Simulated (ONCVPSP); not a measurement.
# Transferability test, ONCV potential for uranium

```
Element                 : U (Z = 92)
Generator               : ONCVPSP 4.0.1
Type                    : optimised norm-conserving Vanderbilt (ONCV)
Functional              : PBEsol
Relativity              : scalar-relativistic
Frozen core             : [Xe] 4f14
Valence charge          : 24
Reference configuration : 5d10 5f3 6s2 6p6 6d1 (charge +2)
Partial waves           : 6s: rc 1.80 bohr, ncon 4, nbas 8, qcut 4.7 1/bohr, 2 projectors, debl 1.1 Ha; 6p: rc 2.60 bohr, ncon 3, nbas 7, qcut 6.5 1/bohr, 2 projectors, debl 0.7 Ha; 5d+6d: rc 1.20 bohr, ncon 4, nbas 9, qcut 10.3 1/bohr, 2 projectors; 5f: rc 1.75 bohr, ncon 3, nbas 7, qcut 10.3 1/bohr, 2 projectors, debl 2.5 Ha
Local potential         : polynomial inside 0.95 bohr (lpopt 5, dvloc0 0 Ha)
Core correction         : Teter function fitted to the true core (icmod 2), fcfact 0.45
```

In the s channel the program set the typed energies aside and used -2.243, 0.250 Ha. In the p channel the program set the typed energies aside and used -1.334, 0.250 Ha.

Energies are relative to the spin-unpolarised reference configuration 5d10 5f3 6s2 6p6 6d1; without spin polarisation the order of configurations can differ from experiment.

```csv
valence configuration,charge,ΔE all-electron (eV),error AE − PS (meV)
5d10 5f3 6s2 6p6 6d1 7s2,0,-18.779,+10.0
5d10 5f3 6s2 6p6 6d1 7s1,+1,-12.033,+6.2
5d10 5f3 6s2 6p6 6d0,+3,18.113,-6.1
5d10 5f3 6s2 6p6 6d0 7s2,+1,-13.347,+7.4
```

Note: ghosts flagged at negative energy: s at -480.7 eV, p at -220.4 eV; GHOST(+) flagged for s at 138.5 eV. A true bound ghost makes a file unfit for plane-wave use.

Timing: the ONCVPSP run behind this took 11 s of wall time on one thread (processor not recorded).
